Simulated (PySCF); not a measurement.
PySCF job for (2S)-2-methylthietane (C4H8S), SMILES C[C@H]1CCS1, PBE/def2-TZVP. Geometry: B3LYP-D3(BJ)/def2-SVP.

```python
import numpy as np
from pyscf import gto, scf, dft, lo
from pyscf.data import radii
from pyscf.prop.polarizability import rks as pol

mol = gto.M(
    atom='''
    C     2.02600252    0.39118989   -0.00343870
    C     0.73764122   -0.40383685    0.03049759
    C    -0.14024353   -0.30773338    1.29704270
    C    -1.49470421   -0.20193865    0.57284842
    S    -0.66303865    0.24559539   -1.02367467
    H     2.49811034    0.34677589   -0.99786161
    H     1.83902584    1.44878315    0.23958530
    H     2.74656885   -0.01489530    0.72785363
    H     0.92749289   -1.45372279   -0.24729748
    H     0.08377418    0.62436119    1.83897148
    H    -0.04119269   -1.14817254    2.00361881
    H    -2.19048189    0.56297170    0.94554077
    H    -2.02685524   -1.16171382    0.48668397
    ''',
    basis='def2-TZVP',
    charge=0,
    spin=0,
    max_memory=1600,
    verbose=4,
)
mf = dft.RKS(mol, xc='pbe').density_fit(auxbasis='def2-universal-jkfit')
mf.grids.level = 3
mf.conv_tol = 1e-10
mf.max_cycle = 100
mf.kernel()
mf.analyze()

# [left out here: the lines that compute and print the populations, bond orders and multipoles]
```

Log of the run:

```
PySCF version 2.14.0

[INPUT] verbose = 4
[INPUT] num. atoms = 13
[INPUT] num. electrons = 48
[INPUT] charge = 0
[INPUT] spin (= nelec alpha-beta = 2S) = 0
[INPUT] symmetry False subgroup None
[INPUT] Mole.unit = angstrom
[INPUT] Symbol           X                Y                Z      unit          X                Y                Z       unit  Magmom
[INPUT]  1 C      2.026002520000   0.391189890000  -0.003438700000 AA    3.828589890479   0.739241754799  -0.006498201225 Bohr   0.0
[INPUT]  2 C      0.737641220000  -0.403836850000   0.030497590000 AA    1.393939883990  -0.763141045507   0.057632092559 Bohr   0.0
[INPUT]  3 C     -0.140243530000  -0.307733380000   1.297042700000 AA   -0.265021862442  -0.581531807587   2.451055474866 Bohr   0.0
[INPUT]  4 C     -1.494704210000  -0.201938650000   0.572848420000 AA   -2.824581594134  -0.381608742464   1.082526624690 Bohr   0.0
[INPUT]  5 S     -0.663038650000   0.245595390000  -1.023674670000 AA   -1.252961458501   0.464108024556  -1.934464766955 Bohr   0.0
[INPUT]  6 H      2.498110340000   0.346775890000  -0.997861610000 AA    4.720744371544   0.655311458702  -1.885685153118 Bohr   0.0
[INPUT]  7 H      1.839025840000   1.448783150000   0.239585300000 AA    3.475255173598   2.737803367385   0.452750600472 Bohr   0.0
[INPUT]  8 H      2.746568850000  -0.014895300000   0.727853630000 AA    5.190262908762  -0.028148037543   1.375444019471 Bohr   0.0
[INPUT]  9 H      0.927492890000  -1.453722790000  -0.247297480000 AA    1.752707544581  -2.747137934139  -0.467324508495 Bohr   0.0
[INPUT] 10 H      0.083774180000   0.624361190000   1.838971480000 AA    0.158310256510   1.179871651908   3.475152448086 Bohr   0.0
[INPUT] 11 H     -0.041192690000  -1.148172540000   2.003618810000 AA   -0.077842902434  -2.169731644346   3.786290808927 Bohr   0.0
[INPUT] 12 H     -2.190481890000   0.562971700000   0.945540770000 AA   -4.139410852920   1.063862328881   1.786813094910 Bohr   0.0
[...]
MO #179 energy= 3.61752965052007   occ= 0
MO #180 energy= 3.66416470704467   occ= 0
MO #181 energy= 3.71383162993018   occ= 0
MO #182 energy= 3.76647268426364   occ= 0
MO #183 energy= 3.78800742854104   occ= 0
MO #184 energy= 3.83808419500231   occ= 0
MO #185 energy= 3.87612433677464   occ= 0
MO #186 energy= 3.91861759024416   occ= 0
MO #187 energy= 3.9365934101987    occ= 0
MO #188 energy= 4.00741250139713   occ= 0
MO #189 energy= 4.0134181238104    occ= 0
MO #190 energy= 4.05365679076642   occ= 0
MO #191 energy= 4.08157855776679   occ= 0
MO #192 energy= 4.23684034930382   occ= 0
MO #193 energy= 4.26849658744219   occ= 0
MO #194 energy= 4.31491299234702   occ= 0
MO #195 energy= 4.37878009677359   occ= 0
MO #196 energy= 4.40487959885334   occ= 0
MO #197 energy= 4.46884919999304   occ= 0
MO #198 energy= 4.52178531052859   occ= 0
MO #199 energy= 4.7353914187415    occ= 0
MO #200 energy= 4.74547934288881   occ= 0
MO #201 energy= 4.83338102858867   occ= 0
MO #202 energy= 8.76707326074632   occ= 0
MO #203 energy= 9.06762987972191   occ= 0
MO #204 energy= 9.27931798478878   occ= 0
MO #205 energy= 19.2474510809924   occ= 0
MO #206 energy= 21.8989986275392   occ= 0
MO #207 energy= 22.0360511936954   occ= 0
MO #208 energy= 22.1496576528325   occ= 0
MO #209 energy= 22.1946153698111   occ= 0
 ** Mulliken pop on meta-lowdin orthogonal AOs  **
 ** Mulliken pop  **
pop of  0 C 1s            1.99985
pop of  0 C 2s            1.03726
pop of  0 C 3s            0.00217
pop of  0 C 4s            0.00100
pop of  0 C 5s            0.00004
pop of  0 C 2px           1.05650
pop of  0 C 2py           1.10457
pop of  0 C 2pz           1.13230
pop of  0 C 3px           0.00249
pop of  0 C 3py           0.00209
pop of  0 C 3pz           0.00195
pop of  0 C 4px           0.00053
pop of  0 C 4py           0.00030
pop of  0 C 4pz           0.00033
pop of  0 C 3dxy          0.00084
pop of  0 C 3dyz          0.00052
pop of  0 C 3dz^2         0.00091
pop of  0 C 3dxz          0.00077
pop of  0 C 3dx2-y2       0.00063
pop of  0 C 4dxy          0.00009
pop of  0 C 4dyz          0.00004
pop of  0 C 4dz^2         0.00016
pop of  0 C 4dxz          0.00027
pop of  0 C 4dx2-y2       0.00028
pop of  0 C 4f-3          0.00065
pop of  0 C 4f-2          0.00014
pop of  0 C 4f-1          0.00010
pop of  0 C 4f+0          0.00030
pop of  0 C 4f+1          0.00074
pop of  0 C 4f+2          0.00007
pop of  0 C 4f+3          0.00009
pop of  1 C 1s            1.99986
pop of  1 C 2s            1.03754
pop of  1 C 3s            0.00241
pop of  1 C 4s            0.00108
pop of  1 C 5s            0.00008
pop of  1 C 2px           0.97591
pop of  1 C 2py           1.08487
pop of  1 C 2pz           0.97768
pop of  1 C 3px           0.00236
pop of  1 C 3py           0.00200
pop of  1 C 3pz           0.00187
pop of  1 C 4px           0.00049
pop of  1 C 4py           0.00053
pop of  1 C 4pz           0.00046
pop of  1 C 3dxy          0.00176
pop of  1 C 3dyz          0.00106
pop of  1 C 3dz^2         0.00110
pop of  1 C 3dxz          0.00149
pop of  1 C 3dx2-y2       0.00157
pop of  1 C 4dxy          0.00028
pop of  1 C 4dyz          0.00012
pop of  1 C 4dz^2         0.00015
pop of  1 C 4dxz          0.00023
pop of  1 C 4dx2-y2       0.00037
pop of  1 C 4f-3          0.00067
pop of  1 C 4f-2          0.00011
pop of  1 C 4f-1          0.00008
pop of  1 C 4f+0          0.00022
pop of  1 C 4f+1          0.00042
pop of  1 C 4f+2          0.00007
pop of  1 C 4f+3          0.00027
pop of  2 C 1s            1.99985
pop of  2 C 2s            1.02391
pop of  2 C 3s            0.00211
pop of  2 C 4s            0.00063
pop of  2 C 5s            0.00003
pop of  2 C 2px           0.99791
pop of  2 C 2py           1.13131
pop of  2 C 2pz           1.03884
pop of  2 C 3px           0.00213
pop of  2 C 3py           0.00185
pop of  2 C 3pz           0.00305
pop of  2 C 4px           0.00037
pop of  2 C 4py           0.00032
pop of  2 C 4pz           0.00055
pop of  2 C 3dxy          0.00022
pop of  2 C 3dyz          0.00078
pop of  2 C 3dz^2         0.00139
pop of  2 C 3dxz          0.00099
pop of  2 C 3dx2-y2       0.00129
pop of  2 C 4dxy          0.00011
pop of  2 C 4dyz          0.00047
pop of  2 C 4dz^2         0.00017
pop of  2 C 4dxz          0.00016
pop of  2 C 4dx2-y2       0.00036
pop of  2 C 4f-3          0.00006
pop of  2 C 4f-2          0.00008
pop of  2 C 4f-1          0.00016
pop of  2 C 4f+0          0.00014
pop of  2 C 4f+1          0.00012
pop of  2 C 4f+2          0.00114
pop of  2 C 4f+3          0.00014
pop of  3 C 1s            1.99986
pop of  3 C 2s            1.06410
pop of  3 C 3s            0.00262
pop of  3 C 4s            0.00138
pop of  3 C 5s            0.00008
pop of  3 C 2px           1.05410
pop of  3 C 2py           1.13578
pop of  3 C 2pz           0.97385
pop of  3 C 3px           0.00264
pop of  3 C 3py           0.00204
pop of  3 C 3pz           0.00190
pop of  3 C 4px           0.00039
pop of  3 C 4py           0.00046
pop of  3 C 4pz           0.00051
pop of  3 C 3dxy          0.00092
pop of  3 C 3dyz          0.00161
pop of  3 C 3dz^2         0.00172
pop of  3 C 3dxz          0.00128
pop of  3 C 3dx2-y2       0.00187
pop of  3 C 4dxy          0.00039
pop of  3 C 4dyz          0.00012
pop of  3 C 4dz^2         0.00014
pop of  3 C 4dxz          0.00018
pop of  3 C 4dx2-y2       0.00021
pop of  3 C 4f-3          0.00010
pop of  3 C 4f-2          0.00035
pop of  3 C 4f-1          0.00015
pop of  3 C 4f+0          0.00023
pop of  3 C 4f+1          0.00038
pop of  3 C 4f+2          0.00007
pop of  3 C 4f+3          0.00076
pop of  4 S 1s            1.99999
pop of  4 S 2s            1.99961
pop of  4 S 3s            1.77334
pop of  4 S 4s            0.00297
pop of  4 S 5s            0.00022
pop of  4 S 2px           1.99979
pop of  4 S 2py           1.99988
pop of  4 S 2pz           1.99982
pop of  4 S 3px           1.04595
pop of  4 S 3py           1.82289
pop of  4 S 3pz           1.34048
pop of  4 S 4px           0.00536
pop of  4 S 4py           0.00412
pop of  4 S 4pz           0.00301
pop of  4 S 5px           0.00063
pop of  4 S 5py           0.00031
pop of  4 S 5pz           0.00038
pop of  4 S 6px           0.00005
pop of  4 S 6py           0.00027
pop of  4 S 6pz           0.00010
pop of  4 S 3dxy          0.00270
pop of  4 S 3dyz          0.00435
pop of  4 S 3dz^2         0.00555
pop of  4 S 3dxz          0.00744
pop of  4 S 3dx2-y2       0.00252
pop of  4 S 4dxy          0.00025
pop of  4 S 4dyz          0.00017
pop of  4 S 4dz^2         0.00030
pop of  4 S 4dxz          0.00063
pop of  4 S 4dx2-y2       0.00019
pop of  4 S 4f-3          0.00015
pop of  4 S 4f-2          0.00007
pop of  4 S 4f-1          0.00028
pop of  4 S 4f+0          0.00011
pop of  4 S 4f+1          0.00007
pop of  4 S 4f+2          0.00025
pop of  4 S 4f+3          0.00009
pop of  5 H 1s            0.87200
pop of  5 H 2s            0.00379
pop of  5 H 3s            0.00242
pop of  5 H 2px           0.00018
pop of  5 H 2py           0.00005
pop of  5 H 2pz           0.00047
pop of  6 H 1s            0.87475
pop of  6 H 2s            0.00423
pop of  6 H 3s            0.00253
pop of  6 H 2px           0.00006
pop of  6 H 2py           0.00055
pop of  6 H 2pz           0.00006
pop of  7 H 1s            0.87570
pop of  7 H 2s            0.00376
pop of  7 H 3s            0.00235
pop of  7 H 2px           0.00033
pop of  7 H 2py           0.00011
pop of  7 H 2pz           0.00029
pop of  8 H 1s            0.88123
pop of  8 H 2s            0.00407
pop of  8 H 3s            0.00270
pop of  8 H 2px           0.00021
pop of  8 H 2py           0.00057
pop of  8 H 2pz           0.00031
pop of  9 H 1s            0.87842
pop of  9 H 2s            0.00368
pop of  9 H 3s            0.00251
pop of  9 H 2px           0.00013
pop of  9 H 2py           0.00043
pop of  9 H 2pz           0.00026
pop of  10 H 1s           0.88401
pop of  10 H 2s           0.00396
pop of  10 H 3s           0.00246
pop of  10 H 2px          0.00010
pop of  10 H 2py          0.00038
pop of  10 H 2pz          0.00032
pop of  11 H 1s           0.87039
pop of  11 H 2s           0.00408
pop of  11 H 3s           0.00268
pop of  11 H 2px          0.00028
pop of  11 H 2py          0.00040
pop of  11 H 2pz          0.00016
pop of  12 H 1s           0.87470
pop of  12 H 2s           0.00411
pop of  12 H 3s           0.00269
pop of  12 H 2px          0.00022
pop of  12 H 2py          0.00047
pop of  12 H 2pz          0.00025
 [note: PySCF takes these on meta-Lowdin orbitals]
 ** Mulliken atomic charges  **
charge of    0C =     -0.34799
charge of    1C =     -0.09710
charge of    2C =     -0.21063
charge of    3C =     -0.25020
charge of    4S =     -0.02430
charge of    5H =      0.12110
charge of    6H =      0.11781
charge of    7H =      0.11747
charge of    8H =      0.11091
charge of    9H =      0.11459
charge of   10H =      0.10878
charge of   11H =      0.12201
charge of   12H =      0.11755
Dipole moment(X, Y, Z, Debye):  0.55240, -0.65850,  1.67866
Mulliken charges [-0.352  -0.0181 -0.1776 -0.1796 -0.1437  0.1241  0.1132  0.1128  0.0954
  0.0922  0.1013  0.1179  0.1141] spin [0. 0. 0. 0. 0. 0. 0. 0. 0. 0. 0. 0. 0.]
lowdin charges [-0.325  -0.4254 -0.2802 -0.4166  0.428   0.1271  0.1239  0.1277  0.1374
  0.1393  0.1275  0.1168  0.1195] spin [0. 0. 0. 0. 0. 0. 0. 0. 0. 0. 0. 0. 0.]
meta_lowdin charges [-0.348  -0.0971 -0.2106 -0.2502 -0.0243  0.1211  0.1178  0.1175  0.1109
  0.1146  0.1088  0.122   0.1176] spin [0. 0. 0. 0. 0. 0. 0. 0. 0. 0. 0. 0. 0.]
IAO charges [-0.4322 -0.149  -0.2687 -0.3259  0.0113  0.1506  0.1471  0.1463  0.141
  0.1434  0.1378  0.1514  0.1469] spin [0. 0. 0. 0. 0. 0. 0. 0. 0. 0. 0. 0. 0.]
bond order C1-C2: Mayer 1.008, Wiberg (Lowdin) 1.318
bond order C1-C3: Mayer 0.013, Wiberg (Lowdin) 0.134
bond order C2-C3: Mayer 1.016, Wiberg (Lowdin) 1.173
bond order C2-C4: Mayer -0.024, Wiberg (Lowdin) 0.260
bond order C3-C4: Mayer 1.036, Wiberg (Lowdin) 1.239
bond order C1-S5: Mayer -0.006, Wiberg (Lowdin) 0.124
bond order C2-S5: Mayer 1.044, Wiberg (Lowdin) 1.280
bond order C3-S5: Mayer 0.034, Wiberg (Lowdin) 0.251
bond order C4-S5: Mayer 1.067, Wiberg (Lowdin) 1.348
bond order C1-H6: Mayer 0.964, Wiberg (Lowdin) 0.898
bond order C1-H7: Mayer 0.958, Wiberg (Lowdin) 0.898
bond order C1-H8: Mayer 0.951, Wiberg (Lowdin) 0.891
bond order C2-H9: Mayer 0.945, Wiberg (Lowdin) 0.829
bond order C3-H10: Mayer 0.946, Wiberg (Lowdin) 0.848
bond order C3-H11: Mayer 0.944, Wiberg (Lowdin) 0.869
bond order C4-H12: Mayer 0.945, Wiberg (Lowdin) 0.903
bond order C4-H13: Mayer 0.949, Wiberg (Lowdin) 0.893
dipole / D [ 0.5524 -0.6585  1.6787] traceless quadrupole (Buckingham) / D A [[ 2.8206 -0.1648 -2.7936]
 [-0.1648 -0.5247  0.2421]
 [-2.7936  0.2421 -2.2959]]
ESP charges [-0.6079  0.4238 -0.3778 -0.043  -0.288   0.1775  0.1489  0.1432 -0.0013
  0.1346  0.112   0.1016  0.0765]
Isotropic polarizability 67.4128384014
Polarizability anisotropy 17.5243639324
 [note: both in bohr^3; this anisotropy is taken from the diagonal elements only, so it depends on the orientation; the off-diagonal elements (yz = -4.59) make the rotationally invariant anisotropy larger]
```

The calculation finished and met its thresholds.
